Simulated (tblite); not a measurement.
C4H11NOSi.
Numbering: `[CH2:1]=[N:2][SiH2:3][O:4][CH:5]([CH3:6])[CH3:7]` (hydrogens: H8, H9 on C1; H10, H11 on Si3; H12 on C5; H13, H14, H15 on C6; H16, H17, H18 on C7)

Cartesian coordinates in Å at the GFN2-xTB level; atoms count from 1:
```xyz
18
C4H11NOSi angstrom
C      3.3715   -0.4754   -0.2150
N      2.2133   -0.2951    0.2060
Si     1.2207    1.1030    0.4553
O     -0.2109    0.9144   -0.2613
C     -1.2295   -0.0301   -0.0542
C     -0.9338   -1.3077   -0.8337
C     -2.5501    0.6025   -0.4854
H      3.7808   -1.4836   -0.2446
H      4.0398    0.3170   -0.5682
H      1.6115    2.3610   -0.1672
H      1.1379    1.1318    1.9178
H     -1.2795   -0.2704    1.0176
H      0.0164   -1.7209   -0.5063
H     -0.8684   -1.0847   -1.8960
H     -1.7215   -2.0384   -0.6706
H     -2.5095    0.8572   -1.5415
H     -3.3720   -0.0870   -0.3137
H     -2.7255    1.5128    0.0826
```

Computed with GFN2-xTB (tblite): harmonic, unscaled wavenumbers at the GFN2-xTB geometry, gas phase. Against measured fundamentals such values can be off by several per cent, at times by over 20. Modes of hydrogen on silicon can be 10 to 20 % off. One conformer, not necessarily the lowest.

Harmonic wavenumbers (cm⁻¹): 26.7, 51.4, 102.6, 152.4, 181.7, 202.1, 225.8, 253.5, 321.8, 399.2, 456.4, 460.4, 568.4, 635.1, 714.6, 742.5, 769.6, 812.6, 921.0, 940.0, 969.7, 1004.0, 1064.9, 1146.4, 1147.4, 1165.6, 1180.4, 1322.4, 1330.4, 1390.4, 1402.5, 1457.3, 1473.4, 1481.9, 1488.8, 1499.6, 1778.2, 2228.6, 2301.7, 2855.6, 2864.0, 2957.3, 3037.0, 3039.2, 3042.6, 3043.8, 3045.6, 3050.0.

A = 4387, B = 1194, C = 989.9 MHz; mass 117.061 u (most abundant isotopes); point group C1, symmetry number 1.

Q: What is the zero-point energy?

A: ½Σν̃ = 31353 cm⁻¹ = 89.64 kcal/mol.

Q: What is S at 298.15 K and 1 bar for an ideal gas of classical rigid rotors and harmonic oscillators?

A: Translation 40.21, rotation 28.52, vibration 31.47: S = 100.2 cal/(mol K).

Q: And Cp and H(298.15 K) − H(0)?

A: Cp = 37.62 cal/(mol K), of which vibrations give 29.67 (their classical limit is 48 R = 95.4); H(298.15 K) − H(0) = 7.07 kcal/mol without the zero-point energy, 4.70 from vibrations.

Q: Blend soft modes into free rotors: weight 1/[1 + (100 cm⁻¹/ν̃)⁴] for the oscillator and the rest for a rotor with moment μB/(μ + B), μ = h/(8π²ν), B = 10⁻⁴⁴ kg m². What vibrational entropy results?

A: 28.13 cal/(mol K) in place of 31.47, which changes −T·S at 298.15 K by +0.99 kcal/mol.

Q: What must be added to the electronic energy to get the Gibbs energy at 298.15 K and 1 bar?

A: ZPE + [H(298.15 K) − H(0)] − T·S = 89.64 + 7.07 − 29.87 = 66.84 kcal/mol.

Q: Which modes carry the vibrational entropy at 298.15 K?

A: 26.7 cm⁻¹: 6.06; 51.4 cm⁻¹: 4.76; 102.6 cm⁻¹: 3.40; 152.4 cm⁻¹: 2.64; 181.7 cm⁻¹: 2.31; 202.1 cm⁻¹: 2.11 cal/(mol K); the other 42 give 10.17 together.

Q: How do the functions run with temperature in this model?

A: 
```json
{"T (K)": "100", "S (cal/(mol K))": "70.5", "Cp (cal/(mol K))": "19.6", "H − H(0) (kcal/mol)": "1.37", "G − H(0) (kcal/mol)": "-5.68", "ln q(vib)": "2.38"}
{"T (K)": "200", "S (cal/(mol K))": "87.0", "Cp (cal/(mol K))": "28.9", "H − H(0) (kcal/mol)": "3.80", "G − H(0) (kcal/mol)": "-13.60", "ln q(vib)": "5.24"}
{"T (K)": "300", "S (cal/(mol K))": "100.4", "Cp (cal/(mol K))": "37.8", "H − H(0) (kcal/mol)": "7.14", "G − H(0) (kcal/mol)": "-22.99", "ln q(vib)": "7.96"}
{"T (K)": "500", "S (cal/(mol K))": "123.7", "Cp (cal/(mol K))": "53.8", "H − H(0) (kcal/mol)": "16.37", "G − H(0) (kcal/mol)": "-45.46", "ln q(vib)": "13.10"}
{"T (K)": "800", "S (cal/(mol K))": "152.8", "Cp (cal/(mol K))": "70.2", "H − H(0) (kcal/mol)": "35.16", "G − H(0) (kcal/mol)": "-87.08", "ln q(vib)": "20.24"}
{"T (K)": "1000", "S (cal/(mol K))": "169.3", "Cp (cal/(mol K))": "77.5", "H − H(0) (kcal/mol)": "49.96", "G − H(0) (kcal/mol)": "-119.32", "ln q(vib)": "24.62"}
```

q(vib) and H(0) count from the zero-point level.

Hindered rotation and anharmonicity are outside this model. Other conformers, if any are populated, would add a mixing term that is left out. The structure is chiral; the term R ln 2 for an equal mix with its mirror image is left out.

Time: 1.0 s wall. Hardware: one thread, Arm Neoverse N1 (aarch64), shared host with 64 logical CPUs at a one-minute load of 56. The figure is for the frequency step alone.
